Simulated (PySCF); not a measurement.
Compound: ZnMe2(py)2, C12H16N2Zn (singlet state).
Bonds: Zn1–C2, Zn1–C6, Zn1–N10, Zn1–N21, N10–C11, N10–C15, C11–C12, C12–C13, C13–C14, C14–C15, N21–C22, N21–C26, C22–C23, C23–C24, C24–C25, C25–C26. Hydrogens: H3, H4, H5 on C2; H7, H8, H9 on C6; H16 on C11; H17 on C12; H18 on C13; H19 on C14; H20 on C15; H27 on C22; H28 on C23; H29 on C24; H30 on C25; H31 on C26.

Method used: PBE0-D3(BJ)/def2-SVP geometry optimisation, gas phase in PySCF.

(1) What internal coordinates does the optimisation give?

## Answers

(1) 
```csv
bond,length (Å)
"Zn1–C2, Zn1–C6",2.008
"Zn1–N10, Zn1–N21",2.262
C2–H3 and 5 like bonds,1.106
N10–C11 and 3 like bonds,1.332
C11–C12 and 3 like bonds,1.392
C11–H16 and 3 like bonds,1.094
C12–C13 and 3 like bonds,1.393
C12–H17 and 3 like bonds,1.092
"C13–H18, C24–H29",1.093
```

Bonds in one row agree within 0.01 Å and their mean is given. A selection of angles:
```csv
angle,degrees
C2–Zn1–C6,144.2
C2–Zn1–N10,102.0
C2–Zn1–N21,103.7
N10–Zn1–N21,86.3
Zn1–C2–H3,111.3
Zn1–C2–H5,116.1
H3–C2–H4,105.9
Zn1–N10–C11,120.1
Zn1–N10–C15,120.7
C11–N10–C15,119.2
N10–C11–C12,122.5
N10–C11–H16,115.7
C12–C11–H16,121.8
C11–C12–C13,118.5
C11–C12–H17,120.1
C13–C12–H17,121.3
C12–C13–C14,118.9
C12–C13–H18,120.6
C13–C14–C15,118.5
N10–C15–C14,122.5
```

Dihedral angles: C2–Zn1–N10–C11 -10° (synperiplanar); C2–Zn1–N21–C22 13° (synperiplanar); Zn1–N10–C11–C12 -177° (antiperiplanar); Zn1–N10–C15–C14 177° (antiperiplanar); N10–C11–C12–C13 0° (synperiplanar); C11–C12–C13–C14 0° (synperiplanar); C12–C13–C14–C15 0° (synperiplanar); C13–C14–C15–N10 0° (synperiplanar); Zn1–N21–C22–C23 180° (antiperiplanar); Zn1–N21–C26–C25 -179° (antiperiplanar); N21–C22–C23–C24 0° (synperiplanar); C22–C23–C24–C25 0° (synperiplanar). The mirror-image conformer, all signs reversed, is as good.

Zn1 (zinc bonded to 2 C and 2 N) has angles from 86.3° to 144.2°. Of the pairs four or more bonds apart, H9···H20 is among the closest relative to their van der Waals radii: 2.26 Å, 94 % of the sum of Bondi's values. All 8 C–C bonds measure 1.392 to 1.393 Å. All 4 C–N bonds measure 1.332 Å. N10 (nitrogen bonded to 2 C and Zn) is planar (angles 120.7°, 120.1° and 119.2°, sum 360.0°, 0.02 Å off the plane of its three neighbours).

Point group: near C2, missed by 0.13 Å at most; the miss may be what the optimiser left on a soft mode. PBE0-D3(BJ)/def2-SVP frequencies: not computed here.

On Intel Xeon 6975P-C, 2 threads (shared host), this took 14 min wall, 31 min CPU and 2.9 GiB of memory at its peak. This is the geometry optimisation.
